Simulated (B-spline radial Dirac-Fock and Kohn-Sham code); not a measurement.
# Magnetic form factor of the 4d shell of Fr⁴²⁺

System: the Fr⁴²⁺ ion, configuration 1s2 2s2 2p6 3s2 3p6 3d10 4s2 4p6 4d9.

The run's input, task.json:

```json
{"items": [{
  "Z": 87,
  "q": 42,
  "cfg": [[1, 0, 2], [2, 0, 2], [2, 1, 6], [3, 0, 2], [3, 1, 6], [3, 2, 10], [4, 0, 2], [4, 1, 6], [4, 2, 9]],
  "A": 223,
  "rrms": 5.6951,
  "do": ["scatter"],
  "s": [0.0, 0.05, 0.1, 0.15, 0.2, 0.25, 0.3, 0.35, 0.4, 0.45, 0.5, 0.6, 0.7, 0.8, 0.9, 1.0, 1.1, 1.2, 1.4, 1.6, 1.8, 2.0, 2.5, 3.0, 3.5, 4.0, 5.0, 6.0],
  "pz": [0, 0.1, 0.2, 0.3, 0.4, 0.5, 0.6, 0.8, 1.0, 1.2, 1.4, 1.6, 1.8, 2.0, 2.5, 3.0, 4.0, 5.0, 7.0, 10.0, 15.0, 20.0, 30.0, 40.0, 60.0, 100.0],
  "hv_scatter": [2000, 5000, 10000, 17479.3, 30000, 100000, 500000, 1000000]
}]}
```

Launch: `python xray_run.py task.json out`

Level of theory: Dirac-Fock densities; an atomic code on a B-spline grid. ⟨j_K⟩ is the integral of the 4d radial density with the spherical Bessel function j_K(4πsr), s = sin θ/λ.

```
s (Å⁻¹)    ⟨j0⟩    ⟨j2⟩    ⟨j4⟩
      0  1.0000  0.0000  0.0000
   0.05  0.9975  0.0010  0.0000
    0.1  0.9900  0.0040  0.0000
   0.15  0.9777  0.0089  0.0000
    0.2  0.9606  0.0156  0.0001
   0.25  0.9391  0.0241  0.0002
    0.3  0.9133  0.0341  0.0004
   0.35  0.8836  0.0455  0.0008
    0.4  0.8505  0.0580  0.0013
   0.45  0.8142  0.0715  0.0021
    0.5  0.7752  0.0856  0.0031
    0.6  0.6912  0.1151  0.0060
    0.7  0.6020  0.1444  0.0104
    0.8  0.5113  0.1718  0.0165
    0.9  0.4227  0.1955  0.0242
      1  0.3389  0.2144  0.0334
    1.1  0.2624  0.2276  0.0440
    1.2  0.1948  0.2347  0.0556
    1.4  0.0899  0.2311  0.0798
    1.6  0.0253  0.2071  0.1019
```

Radial moments of the shell: ⟨r²⟩ = 0.1360, ⟨r⁴⟩ = 0.02714, ⟨r⁶⟩ = 0.007167 in powers of bohr.

Values without a named source are computed, but for edge energies of neutral atoms, which are taken from tables.
